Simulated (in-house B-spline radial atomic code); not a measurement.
Settings and results of a run for the protactinium ion Pa³⁺ (with a hole in an inner shell). Computed with a radial B-spline atomic code at the basis-set limit: Dirac-Hartree-Fock, average of configuration, Fermi nucleus of rms radius 5.69952 fm.

Command:
```bash
python run_scf.py task.json out
```
Settings (nuclear radius in fm, mass in u):
```
Z                91
configuration    1s1 2s2 2p6 3s2 3p6 3d10 4s2 4p6 4d10 4f14 5s2 5p6 5d10 5f2 6s2 6p6 6d1
hamiltonian      dirac
method           hf
spin_polarised   False
nucleus          fermi
rms_radius       5.69952
atomic_mass      231.03588
speed_of_light   137.035999084
```

Output (hartree, bohr):
```
 radial grid: 77 intervals, B-splines of order 8, outer radius 51.8919 bohr

 iter        energy (Eh)    residual
    1      -23100.317538    1.20e+00
    2      -23106.299000    2.62e-01
    3      -23109.041559    7.29e-02
    4      -23109.180682    2.26e-02
    5      -23109.192115    7.91e-03
    6      -23109.193931    2.24e-03
    7      -23109.194088    2.65e-04
    8      -23109.194089    6.84e-05
    9      -23109.194089    5.42e-06
   10      -23109.194089    5.32e-07

 total energy                    -23109.19409
 kinetic                           27583.8625
 electron-nucleus                 -60024.6144
 electron-electron                  9331.5578

 first-order corrections (not in the total)
   Gaunt                            21.5920
   retardation                      -2.8764
   frequency dependence             -0.5249
   self-energy                      20.3197
   Uehling                          -4.8140
   Wichmann-Kroll                    0.2529
   recoil                            0.0336

 orbital      occ     eigenvalue          <r>       <r^2>       <1/r>       <r^4>       r_max    small
 1s1/2      1.000     -4229.9528     0.013853 0.000269671     120.422 3.44065e-07    0.008263  1.25e-01
 2s1/2      2.000      -798.8714    0.0569615  0.00391726     30.7574 2.74267e-05     0.04901  2.99e-02
 2p1/2      2.000      -774.6281    0.0460254   0.0026843     30.6757 1.55014e-05     0.03488  2.99e-02
 2p3/2      4.000      -635.8930    0.0561003  0.00383614     22.7337 2.89591e-05     0.04367  2.54e-02
 3s1/2      2.000      -205.7753     0.147897   0.0251971     11.2147 0.000965698      0.1378  1.03e-02
 3p1/2      2.000      -193.4904     0.138627    0.022532     11.1231 0.000811695      0.1272  1.02e-02
 3p3/2      4.000      -161.2023     0.156672   0.0285584      9.0305  0.00128077      0.1446  8.90e-03
 3d3/2      4.000      -140.1627     0.135168   0.0214488       8.927 0.000812598      0.1112  8.78e-03
 3d5/2      6.000      -133.5577     0.140568     0.02307     8.49515 0.000927144      0.1159  8.44e-03
 4s1/2      2.000       -54.8579     0.321406    0.116689      4.7959   0.0194939      0.3065  3.70e-03
 4p1/2      2.000       -49.0609     0.319022    0.115885     4.69309   0.0196748      0.3018  3.60e-03
 4p3/2      4.000       -40.5366     0.353637    0.142083     3.99697     0.02945      0.3348  3.13e-03
 4d3/2      4.000       -30.7966     0.350404    0.141479     3.81522   0.0308636      0.3227  2.92e-03
 4d5/2      6.000       -29.1920     0.361105    0.150013     3.66457   0.0345943      0.3326  2.79e-03
 4f5/2      6.000       -16.2589     0.351186    0.144298     3.38489   0.0370809      0.2839  2.43e-03
 4f7/2      8.000       -15.8461     0.356487    0.148533     3.32837   0.0391859      0.2883  2.38e-03
 5s1/2      2.000       -13.4973     0.674628    0.508112     2.10149    0.361305      0.6393  1.15e-03
 5p1/2      2.000       -11.1121          0.7    0.549556     1.99812    0.430725      0.6561  1.06e-03
 5p3/2      4.000        -9.1026     0.773425     0.67051     1.74773    0.641731      0.7235  9.07e-04
 5d3/2      4.000        -5.3588     0.865781    0.850347     1.52949     1.09266      0.7818  7.22e-04
 5d5/2      6.000        -5.0469     0.892976     0.90426     1.47319       1.236      0.8053  6.83e-04
 5f5/2      0.857        -1.3257      1.31793     2.07145    0.989837     8.12628       1.031  3.31e-04
 5f7/2      1.143        -1.2951      1.34383     2.15536    0.969985     8.82516       1.048  3.19e-04
 6s1/2      2.000        -3.0548      1.48411     2.45547     0.89199     8.57884       1.365  2.81e-04
 6p1/2      2.000        -2.2602      1.62181     2.94292    0.809491     12.5429       1.471  2.37e-04
 6p3/2      4.000        -1.8836      1.81523     3.68302    0.707754     19.6279       1.641  1.90e-04
 6d3/2      0.400        -1.0189      2.45975     6.83569    0.513861     71.1866       2.128  1.02e-04
 6d5/2      0.600        -0.9956      2.53663     7.25584     0.49573     79.6361       2.204  9.51e-05
```

Cost of the run: 2.2 s on 1 thread of Arm Neoverse V1, on a shared host.

For the Dirac Hamiltonian the kinetic term is c α·p + (β - 1)c².
